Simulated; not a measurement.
Species: Cn I. Configuration: [Rn] 5f14 6d9.5 7s2 7p0.5 (fractional occupations, a model configuration). Calculated with a radial shooting solver on a logarithmic mesh with Libxc functionals: Dirac Kohn-Sham, PBEsol, spin-unpolarised, spherical densities, finite nucleus; open shells fill j = l - 1/2 first; Fermi nuclear charge, rms radius 6.07 fm (estimated from 0.836 A^(1/3) + 0.57 fm).

Normalised radial functions P(r) = r R(r) (large component), r in bohr:

```
   r/bohr * 5f5/2, o 6d3/2 (the largest magnitude, 1.22, reaches the edge; | marks zero, & curves that meet)
 0.001036                             &
 0.001715                             &
 0.002862                             &
 0.004738                             &
 0.007842                             &
  0.01298                             *o
  0.02149                             *o
  0.03557                             |* o
  0.05888                             |   *o
  0.09825                             | o        *
   0.1626                        o    |                *
   0.2692                           o |    *
   0.4457       *                     |         o
   0.7377  *                       o  |
    1.221          o        *         |
    2.021               o            *|
    3.373                         o   *
    5.583                            o*
    9.242                             &
     15.3                             &
```

5f5/2: eigenvalue -76.564 eV, 1 radial node at r = 0.299 bohr, <r> = 0.703 bohr, 90 % of the charge inside 1.06 bohr. 6d3/2: eigenvalue -11.340 eV, 3 radial nodes at r = 0.115, 0.295, 0.692 bohr, <r> = 1.65 bohr, 90 % of the charge inside 2.49 bohr.

Time and hardware: the run behind this took 0.3 s of wall time on one thread of Arm Neoverse N1. The host was shared, so the time is rough.
